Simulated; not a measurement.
`OC[CH2][InH2]`. The species carries charge 0 and has multiplicity 1. In: def2 effective core potential. The structure was optimised at the PBE0-D4/def2-TZVP level. It is one conformer, not always the lowest.

```xyz
11

O    -1.146   -0.048   -0.867
C     0.243    0.350   -1.078
C     0.974    0.378    0.243
In   -0.427   -0.899    1.350
H    -1.686    0.741   -0.774
H     0.246    1.299   -1.622
H     0.651   -0.415   -1.740
H     1.020    1.378    0.678
H     1.987   -0.016    0.163
H    -0.330   -2.616    1.193
H    -1.532   -0.151    2.453
```

(1) What is the dipole moment at PBE/def2-TZVPP? (Estimate.)

(2) And with r2SCAN, B3LYP, ωB97M-V? (An estimate is asked.)

(3) Give the Mulliken charges with PBE, r2SCAN, ωB97M-V in def2-TZVPP. (Best estimate.)

Answers

(1) The program gave: 2.47 D, with components (0.41, 2.02, -1.35) D in this frame, pointing from negative to positive charge.

(2) The program gave: r2SCAN 2.46 D, B3LYP 2.47 D, ωB97M-V 2.41 D.

(3) The program gave:
| atom | PBE | r2SCAN | ωB97M-V |
| --- | --- | --- | --- |
| O1 | -0.30 | -0.36 | -0.33 |
| C2 | -0.02 | 0.11 | -0.03 |
| C3 | -0.47 | -0.45 | -0.55 |
| In4 | 0.54 | 0.57 | 0.50 |
| H5 | 0.20 | 0.22 | 0.20 |
| H6 | 0.09 | 0.05 | 0.11 |
| H7 | 0.10 | 0.06 | 0.12 |
| H8 | 0.10 | 0.08 | 0.13 |
| H9 | 0.10 | 0.08 | 0.12 |
| H10 | -0.16 | -0.17 | -0.13 |
| H11 | -0.17 | -0.17 | -0.13 |

B3LYP here is the variant with VWN-RPA as its local correlation; programs differ in this.

Wall-clock times of runs on this molecule (11 atoms): PBE0-D4/def2-TZVPP single point, 2.7 s; B97M-V/def2-TZVPP single point, 9.5 s; wB97M-V/def2-TZVPP single point, 11 s; PBE0-D4/def2-TZVP relaxation, 39 s; PBE0-D4/def2-TZVP vibrational analysis, 2.3 min. They ran on 4 threads of Arm Neoverse V2. The hosts were shared, so the times are rough. The program was a development build.
